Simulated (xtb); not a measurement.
xtb input (GFN2-xTB):

```bash
xtb mol.xyz --gfn 2 --ohess tight --chrg 1 --uhf 0
```
mol.xyz:
```
2

Sr    -0.72010820    -0.71607170    -0.67828640
Cl     0.72403711     0.75766267     0.67123581
```

Output:

```
-----------------------------------------------------------
     |                   =====================                   |
     |                           x T B                           |
     |                   =====================                   |
     |                         S. Grimme                         |
     |          Mulliken Center for Theoretical Chemistry        |
     |                    University of Bonn                     |
      -----------------------------------------------------------

   xtb is free software: you can redistribute it and/or modify it under
   the terms of the GNU Lesser General Public License as published by
   the Free Software Foundation, either version 3 of the License, or
   (at your option) any later version.

   xtb is distributed in the hope that it will be useful,
   but WITHOUT ANY WARRANTY; without even the implied warranty of
   MERCHANTABILITY or FITNESS FOR A PARTICULAR PURPOSE.  See the
   GNU Lesser General Public License for more details.

   Cite this work as:
   * C. Bannwarth, E. Caldeweyher, S. Ehlert, A. Hansen, P. Pracht,
     J. Seibert, S. Spicher, S. Grimme, WIREs Comput. Mol. Sci., 2020, 11,
     e01493. DOI: 10.1002/wcms.1493

   for GFN2-xTB:
   * C. Bannwarth, S. Ehlert and S. Grimme., J. Chem. Theory Comput., 2019,
     15, 1652-1671. DOI: 10.1021/acs.jctc.8b01176
   for GFN1-xTB:
   * S. Grimme, C. Bannwarth, P. Shushkov, J. Chem. Theory Comput., 2017,
     13, 1989-2009. DOI: 10.1021/acs.jctc.7b00118
   for GFN0-xTB:
   * P. Pracht, E. Caldeweyher, S. Ehlert, S. Grimme, ChemRxiv, 2019, preprint.
     DOI: 10.26434/chemrxiv.8326202.v1
   for GFN-FF:
   * S. Spicher and S. Grimme, Angew. Chem. Int. Ed., 2020, 59, 15665-15673.
     DOI: 10.1002/anie.202004239

   for ALPB and GBSA implicit solvation:
   * S. Ehlert, M. Stahn, S. Spicher, S. Grimme, J. Chem. Theory Comput.,
     2021, 17, 4250-4261. DOI: 10.1021/acs.jctc.1c00471

   for ddCOSMO and CPCM-X implicit solvation:
   * M. Stahn, S. Ehlert, S. Grimme, J. Phys. Chem. A,
     2023, XX, XXXX-XXXX. DOI: 10.1021/acs.jpca.3c04382

   for DFT-D4:
   * E. Caldeweyher, C. Bannwarth and S. Grimme, J. Chem. Phys., 2017,
     147, 034112. DOI: 10.1063/1.4993215
   * E. Caldeweyher, S. Ehlert, A. Hansen, H. Neugebauer, S. Spicher,
     C. Bannwarth and S. Grimme, J. Chem. Phys., 2019, 150, 154122.
     DOI: 10.1063/1.5090222
   * E. Caldeweyher, J.-M. Mewes, S. Ehlert and S. Grimme, Phys. Chem. Chem. Phys.
     2020, 22, 8499-8512. DOI: 10.1039/D0CP00502A

   for sTDA-xTB:
   * S. Grimme and C. Bannwarth, J. Chem. Phys., 2016, 145, 054103.
     DOI: 10.1063/1.4959605

   in the mass-spec context:
   * V. Asgeirsson, C. Bauer and S. Grimme, Chem. Sci., 2017, 8, 4879.
[...]
Writing topology from bond orders to xtbtopo.mol

molecular dipole:
                 x           y           z       tot (Debye)
 q only:       -0.703      -0.681      -0.667
   full:       -1.072      -1.058      -1.012       4.612
molecular quadrupole (traceless):
                xx          xy          yy          xz          yz          zz
 q only:        0.099       2.848       0.141       2.653       2.672      -0.240
Molecule has the following symmetry elements: (Cinf) (sigma)
It seems to be the Cinfv point group
  q+dip:        0.174       5.183       0.272       4.814       4.859      -0.446
   full:        0.146       4.170       0.203       3.887       3.913      -0.349

           -------------------------------------------------
          |                Geometry Summary                 |
           -------------------------------------------------

      molecular mass/u    :      123.0695820
   center of mass at/Å    :       -0.3064276      -0.2939115      -0.2917070
  moments of inertia/u·Å² :       -0.8941747E-14   0.1557750E+03   0.1557750E+03
rotational constants/cm⁻¹ :       -0.1885273E+16   0.1082178E+00   0.1082178E+00

 * 1 selected distances

     #   Z          #   Z                                           value/Å
     0   0          0   0                                         0.0000000 (max)

 * 0 distinct bonds (by element types)

   Z      Z             #   av. dist./Å        max./Å        min./Å

           -------------------------------------------------
          |               Frequency Printout                |
           -------------------------------------------------
 vibrational frequencies (cm⁻¹)
eigval :        0.00     0.00     0.00     0.00     0.00   256.47
 reduced masses (amu)
   1: 50.48   2: 50.48   3: 72.59   4: 72.59   5: 72.59   6: 50.48
 IR intensities (km·mol⁻¹)
   1:  1.25   2:  1.25   3:  7.92   4:  7.92   5:  7.92   6:  8.41
 Raman intensities (Ä⁴*amu⁻¹)
   1:  0.00   2:  0.00   3:  0.00   4:  0.00   5:  0.00   6:  0.00
 output can be read by thermo (or use thermo option).
 writing <g98.out> molden fake output.
 recommended (thermochemical) frequency scaling factor: 1.0
           -------------------------------------------------
          |             Thermodynamic Functions             |
           -------------------------------------------------

cin symmetry found (for desy threshold:  0.10E+00) used in thermo

          ...................................................
          :                      SETUP                      :
          :.................................................:
          :  # frequencies                           1      :
          :  # imaginary freq.                       0      :
          :  linear?                              true      :
          :  only rotor calc.                    false      :
          :  symmetry                              cin      :
          :  rotational number                       1      :
          :  scaling factor                  1.0000000      :
          :  rotor cutoff                   50.0000000 cm⁻¹ :
          :  imag. cutoff                  -20.0000000 cm⁻¹ :
          :.................................................:

    mode    ω/cm⁻¹     T·S(HO)/kcal·mol⁻¹    T·S(FR)/kcal·mol⁻¹   T·S(vib)
   ------------------------------------------------------------------------
       1    256.47    -0.50258 ( 99.86%)    -0.57201 (  0.14%)    -0.50269
   ------------------------------------------------------------------------

   temp. (K)  partition function   enthalpy   heat capacity  entropy
                                   cal/mol     cal/K/mol   cal/K/mol   J/K/mol
 298.15  VIB   1.41                  299.617      1.751      1.686
         ROT  0.191E+04              592.502      1.987     17.006
         INT  0.270E+04              892.119      3.738     18.692
         TR   0.132E+28             1481.254      4.968     40.318
         TOT                        2373.3725     8.7062    59.0103   246.8992

       T/K    H(0)-H(T)+PV         H(T)/Eh          T*S/Eh         G(T)/Eh
   ------------------------------------------------------------------------
    298.15    0.378221E-02    0.436649E-02    0.280377E-01   -0.236712E-01
   ------------------------------------------------------------------------

         :::::::::::::::::::::::::::::::::::::::::::::::::::::
         ::                  THERMODYNAMIC                  ::
         :::::::::::::::::::::::::::::::::::::::::::::::::::::
         :: total free energy          -4.643337867826 Eh   ::
Note: The following floating-point exceptions are signalling: IEEE_UNDERFLOW_FLAG IEEE_DENORMAL
normal termination of xtb
         ::.................................................::
         :: total energy               -4.619666650991 Eh   ::
         :: zero point energy           0.000584280543 Eh   ::
         :: G(RRHO) w/o ZPVE           -0.024255497378 Eh   ::
         :: G(RRHO) contrib.           -0.023671216835 Eh   ::
         :::::::::::::::::::::::::::::::::::::::::::::::::::::

optimized geometry written to: xtbopt.xyz

           -------------------------------------------------
          | TOTAL ENERGY               -4.619666650991 Eh   |
          | TOTAL ENTHALPY             -4.615300160570 Eh   |
          | TOTAL FREE ENERGY          -4.643337867826 Eh   |
          | GRADIENT NORM               0.000128412180 Eh/α |
          | HOMO-LUMO GAP               1.527428847468 eV   |
           -------------------------------------------------

------------------------------------------------------------------------
------------------------------------------------------------------------
 total:
 SCF:
 ANC optimizer:
 analytical hessian:
```
